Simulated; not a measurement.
A set of 12 reactions (group exchange), with CCSD(T)/CBS values in kJ/mol:

```
                                                                   reaction      ΔE
                        `FC(F)(F)COBCl` + `BBC` → `BB(C)BCl` + `OCC(F)(F)F`   134.7
            `N[SiH2][GaH2]` + `N=C[SiH3]` → `N=C([SiH3])[SiH2]N` + `[GaH3]`    13.7
                        `C#CC(N)(F)S` + `[SiH3]S` → `C#C[SiH2]S` + `NC(F)S`   -73.2
   `[GeH3][SiH2][GeH3]` + `FCC(F)Cl` → `FC[CH](Cl)[GeH3]` + `F[SiH2][GeH3]`  -155.6
                            `C[Si](C)(N)O` + `C=C` → `C=C[Si](C)(N)O` + CH₄    -6.0
              `N[SiH2]C(Cl)Cl` + `ClC(Cl)I` → `N[SiH2]I` + `ClC(Cl)C(Cl)Cl`  -125.0
                `OC(F)([SiH3])S` + `CC(=N)N` → `N=C(N)[SiH3]` + `CC(O)(F)S`   -11.4
                             `[GeH3][I]` + `OBCCl` → `O[B]([GeH3])CCl` + HI   104.3
                    `C=C(N)Cl` + `[CH3][GaH2]` → `C=[C](N)[GaH][CH3]` + HCl   -59.9
`[F][Ge]([F])([F])[SiH3]` + `CC(C)C` → `C[C](C)(C)[Ge]([F])([F])[F]` + SiH₄    11.8
                  `C/N=C\CN` + `CC[NH][AlH2]` → `CC(C)[NH][AlH2]` + `N=CCN`   -50.1
       `[OH][In]([Br])[Br]` + `FC(Cl)Cl` → `[OH][InH][Br]` + `FC(Cl)(Cl)Br`   212.8
```

Program: an electronic-structure code. Geometries: PBE0-D4/def2-TZVP. ΔE: electronic, gas phase. CCSD(T)/CBS is the MP2 limit (def2-TZVPP, def2-QZVPP) plus CCSD(T) − MP2 in def2-TZVPP, frozen cores. This one scheme is used for every species. Functionals use def2-TZVPP. B3LYP here is the variant with VWN-RPA as its local correlation; programs differ in this. Elements past krypton have def2 core potentials. For Br, Ga, Ge, I, In outer-core shells are correlated without core-valence functions, which leaves a few kJ/mol of doubt a bond. Scalar relativity is left out up to krypton. One conformer a species, not always the lowest.

Q: Give the mean, mean absolute and largest difference (level minus CCSD(T)/CBS, kJ/mol) for: r2SCAN-D4, PBE0-D4, ωB97X-V, B2PLYP, PBE, PBE0, B3LYP, SCS-MP2/def2-TZVPP, CCSD/def2-TZVPP, CCSD(T)/def2-TZVPP, HF/def2-QZVPP, SCS-MP2/def2-QZVPP, HF/CBS(def2), MP2/CBS(def2). (Best estimate.)

A: The calculation gave: 
| level | mean | mean absolute | largest |
| --- | --- | --- | --- |
| r2SCAN-D4 | 3.0 | 5.3 | 19.3 |
| PBE0-D4 | 4.2 | 6.7 | 26.1 |
| ωB97X-V | 2.9 | 4.7 | 14.0 |
| B2PLYP | 4.0 | 4.0 | 11.1 |
| PBE | 6.5 | 11.0 | 32.9 |
| PBE0 | 6.2 | 8.0 | 26.8 |
| B3LYP | 7.4 | 7.4 | 22.1 |
| SCS-MP2/def2-TZVPP | -0.1 | 3.3 | 8.5 |
| CCSD/def2-TZVPP | 0.9 | 2.0 | 4.8 |
| CCSD(T)/def2-TZVPP | -0.2 | 2.5 | 6.6 |
| HF/def2-QZVPP | 8.7 | 12.3 | 38.2 |
| SCS-MP2/def2-QZVPP | 0.0 | 3.4 | -10.9 |
| HF/CBS(def2) | 8.7 | 12.4 | 38.1 |
| MP2/CBS(def2) | -1.8 | 4.0 | -14.0 |

The largest T1 diagnostic in the set is 0.014, for `N=C(N)[SiH3]` (customary mark 0.02).

CCSD(T)/CBS is a level of theory with its own doubt, and the functionals carry their triple-zeta basis error, so these figures describe this set and don't rank the functionals.

Wall times of runs on species here (2 to 17 atoms): PBE0-D4/def2-TZVPP single point (48 runs), 0.2 to 16 s each on 2 to 4 threads, plus one NVIDIA H100 GPU for 5 of the runs; r2SCAN-D4/def2-TZVPP single point (48 runs), 0.6 to 17 s each on 2 to 4 threads, plus one NVIDIA H100 GPU for 5 of the runs; wB97X-V/def2-TZVPP single point (48 runs), 0.6 to 17 s each on 2 to 4 threads, plus one NVIDIA H100 GPU for 5 of the runs; MP2/def2-QZVPP single point (42 runs), 3.5 to 48 s each on 2 to 4 threads, plus one NVIDIA H100 GPU for 6 of the runs; CCSD(T)/def2-TZVPP single point (48 runs), 0.25 s to 17 min each on 2 to 4 threads, plus one NVIDIA H100 GPU for 6 of the runs; PBE0-D4/def2-TZVP vibrational analysis (35 runs), 1.5 s to 4.4 min each on 2 to 4 threads. They ran on various AMD EPYC, Arm Neoverse and Intel Xeon processors (where recorded). Some hosts and some GPUs were shared, so the times are rough. The program was a development build.
